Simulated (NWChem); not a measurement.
Species: AlNH$_{5}$F; SMILES of its parts N.[F][AlH2]

```xyz
8

Al    -0.6408     0.2986     0.0004
H     -1.4150     0.1862     1.3950
H     -1.4133     0.1852    -1.3952
F      0.7183     1.3056     0.0009
N      0.4152    -1.4694     0.0018
H      1.0161    -1.5254    -0.8227
H     -0.1788    -2.3000     0.0073
H      1.0227    -1.5193     0.8217
```
Atoms are numbered in this order, from 1.

Computed with NWChem. Coordinates come from a PBE0/def2-SVP optimisation. Static field.

```
level                                  isotropic polarisability (bohr³)  anisotropy (bohr³)
-------------------------------------  --------------------------------  ------------------
PBE/def2-SVPD                                                       [?]                 4.6
B3LYP/def2-SVPD                                                    41.0                 4.0
LDA (Slater exchange, VWN5)/def2-SVPD                              44.1                 4.8
BHandHLYP/def2-SVPD                                                38.8                 3.6
```

**Question.** What belongs in the gaps?

**Answer.** 
- PBE/def2-SVPD, isotropic polarisability (bohr³): 43.1
